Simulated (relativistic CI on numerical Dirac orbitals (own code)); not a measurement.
# One change at a time: Db⁹¹⁺

Base calculation: Dirac-Coulomb-Breit CI, separate exchange-only KLI orbitals for each configuration, a model potential for QED, unscaled Slater integrals.

CI space (outside the closed core [Ne]): 3s²3p², 3s²3p3d, 3s3p³, 3s²3d², 3p⁴, 3s3p²3d, 3p²3d², 3s3p3d², 3p³3d, 3s²3d4s, 3s²3d4p, 3s²3p4s, 3s²3p4p, 3s3p3d4s, 3p³4s, 3s²3p4d. Levels of other configurations are missing.

Variants: (1) P86 correlation estimate; (2) configuration mixing switched off. Shifts of the energy above 3s²3p² ³P0, in eV, for the lowest level and the first level of each name with at least 55 % of one term (blank where a level changes its place among those of its configuration and J or its character, or is not in the variant):

| Level | Base | Δ(1) | Δ(2) |
| --- | --- | --- | --- |
| 3s²3p² ³P0 | 0.00 | 0.00 | 0.00 |
| 3s²3p² ³P1 | 2074.27 | 0.00 | +0.12 |
| 3s²3p² ¹D2 | 2086.91 | 0.00 | +0.71 |
| 3s²3p3d ³F°2 | 2415.95 | +0.16 | -2.16 |
| 3s²3p² ³P2 | 4176.21 | 0.00 | +4.57 |
| 3s²3p² ¹S0 | 4208.14 | 0.00 | +6.50 |
| 3s3p³ ³D°3 | 4467.04 | +0.08 | +6.62 |
| 3s3p³ ³P°0 | 4477.19 | +0.10 | +25.11 |
| 3s²3p3d ³P°0 | 4573.76 | +0.14 | -21.95 |
| 3s3p²3d ⁵D0 | 4767.75 | +0.23 | -0.24 |
| 3s²3p3d ³F°4 | 4920.09 | +0.16 | +1.80 |
| 3s²3p3d ³D°3 | 4966.64 | +0.16 | -0.32 |
| 3s²3p3d ¹P°1 | 4985.21 | +0.16 | +0.20 |
| 3s3p²3d ³G5 | 5208.79 | +0.23 | -3.02 |

At this charge energies of transitions that change n are usually good to better than 1 %, and those within a shell (Δn = 0) to a few per cent.

Ionisation energy from the two ground configurations alone: base 16164.1 eV. The NIST ASD value (theoretical) is 16200 eV.

LS names give the leading component of a level, which can be under half, so a name can repeat, a term be missing and a line seem to break the LS rules.

Run times: 3 timed runs behind this took 0.48 to 0.5 s of wall time each, on one thread (processor not recorded).
